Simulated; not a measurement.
All-electron atom: Rg in [Rn] 5f14 6d10 7s1 (a chosen configuration; the ground configuration is not known).

Calculated with a radial shooting solver on a logarithmic mesh with Libxc functionals: scalar-relativistic Kohn-Sham, XLYP, spin-polarised, spherical densities, finite nucleus; open shells are filled with parallel spins first (spin-orbit coupling, left out, can overturn this in heavy ions); Fermi nuclear charge, rms radius 6.05 fm (estimated from 0.836 A^(1/3) + 0.57 fm).

Energy parts (eV):
| part | energy |
|---|---|
| total | -1245866.00 |
| kinetic | 1635760.00 |
| electron-nucleus | -3308774.92 |
| Hartree | 445500.51 |
| exchange-correlation | -18351.60 |

Orbitals (lengths in bohr, moments of r in powers of bohr; <r^-3> diverges for s and p1/2):
| orbital | occ. | eigenvalue (eV) | <r^2> | <1/r> | <r^-3> | <r^4> |
|---|---|---|---|---|---|---|
| 1s up | 1 | -187503.5 | 0.0001452 | 182.7 | - | 6.594e-08 |
| 1s down | 1 | -187503.5 | 0.0001452 | 182.7 | - | 6.594e-08 |
| 2s up | 1 | -37992.28 | 0.002113 | 43.16 | - | 8.076e-06 |
| 2s down | 1 | -37992.27 | 0.002113 | 43.16 | - | 8.076e-06 |
| 2p up | 3 | -28736.02 | 0.002181 | 30.99 | 111200 | 9.640e-06 |
| 2p down | 3 | -28736.01 | 0.002181 | 30.99 | 111200 | 9.640e-06 |
| 3s up | 1 | -10148.97 | 0.01374 | 15.41 | - | 0.0002873 |
| 3s down | 1 | -10148.96 | 0.01374 | 15.41 | - | 0.0002873 |
| 3p up | 3 | -7676.166 | 0.01639 | 12.12 | 29140 | 0.0004211 |
| 3p down | 3 | -7676.158 | 0.01639 | 12.12 | 29140 | 0.0004211 |
| 3d up | 5 | -6143.752 | 0.01399 | 10.92 | 2592 | 0.0003393 |
| 3d down | 5 | -6143.745 | 0.01399 | 10.92 | 2592 | 0.0003393 |
| 4s up | 1 | -2876.130 | 0.06143 | 6.740 | - | 0.005374 |
| 4s down | 1 | -2876.120 | 0.06143 | 6.740 | - | 0.005374 |
| 4p up | 3 | -2075.756 | 0.07744 | 5.502 | 8423 | 0.008657 |
| 4p down | 3 | -2075.744 | 0.07744 | 5.502 | 8423 | 0.008656 |
| 4d up | 5 | -1492.612 | 0.08356 | 4.924 | 705.6 | 0.01054 |
| 4d down | 5 | -1492.599 | 0.08356 | 4.924 | 705.7 | 0.01054 |
| 4f up | 7 | -946.9746 | 0.07577 | 4.566 | 165.5 | 0.009657 |
| 4f down | 7 | -946.9625 | 0.07576 | 4.566 | 165.5 | 0.009657 |
| 5s up | 1 | -732.8014 | 0.2379 | 3.188 | - | 0.07845 |
| 5s down | 1 | -732.7867 | 0.2379 | 3.188 | - | 0.07845 |
| 5p up | 3 | -467.2972 | 0.3188 | 2.613 | 2386 | 0.1429 |
| 5p down | 3 | -467.2796 | 0.3188 | 2.613 | 2386 | 0.1429 |
| 5d up | 5 | -256.1779 | 0.4113 | 2.228 | 175.6 | 0.2479 |
| 5d down | 5 | -256.1524 | 0.4112 | 2.228 | 175.7 | 0.2479 |
| 6s up | 1 | -125.8011 | 1.007 | 1.436 | - | 1.426 |
| 6s down | 1 | -125.7675 | 1.007 | 1.436 | - | 1.425 |
| 5f up | 7 | -62.9758 | 0.6215 | 1.779 | 29.28 | 0.6570 |
| 5f down | 7 | -62.9437 | 0.6212 | 1.779 | 29.28 | 0.6558 |
| 6p up | 3 | -56.0630 | 1.613 | 1.096 | 457.0 | 3.822 |
| 6p down | 3 | -55.9852 | 1.608 | 1.097 | 458.2 | 3.792 |
| 7s up | 1 | -8.5119 | 7.611 | 0.4920 | - | 93.90 |
| 7s down | 0 | -8.0152 | 7.759 | 0.4897 | - | 99.02 |
| 6d up | 5 | -6.4198 | 4.167 | 0.6996 | 16.57 | 34.13 |
| 6d down | 5 | -6.0890 | 4.143 | 0.7037 | 16.84 | 34.24 |

The highest occupied level is 6d down at -6.089 eV. The configuration is held as typed, so some empty levels lie below it. Spin moment in Bohr magnetons: 1. The density falls to 0.001 e/bohr^3 at r = 4.38 bohr. The electron density at the nucleus is 3.699e+07 e/bohr^3 (large components only). The spin density at the nucleus is 1416 e/bohr^3 (1s 4, 2s 1, 3s 0, 4s -0, 5s 1, 6s 1, 7s 1409). Summed over all electrons, <r^2> = 78.80 bohr^2, which gives a Langevin (diamagnetic) susceptibility term of -62.4 x 10^-6 cm^3/mol.

Cost: the calculation behind this took 0.51 s of wall time on one thread (processor not recorded).
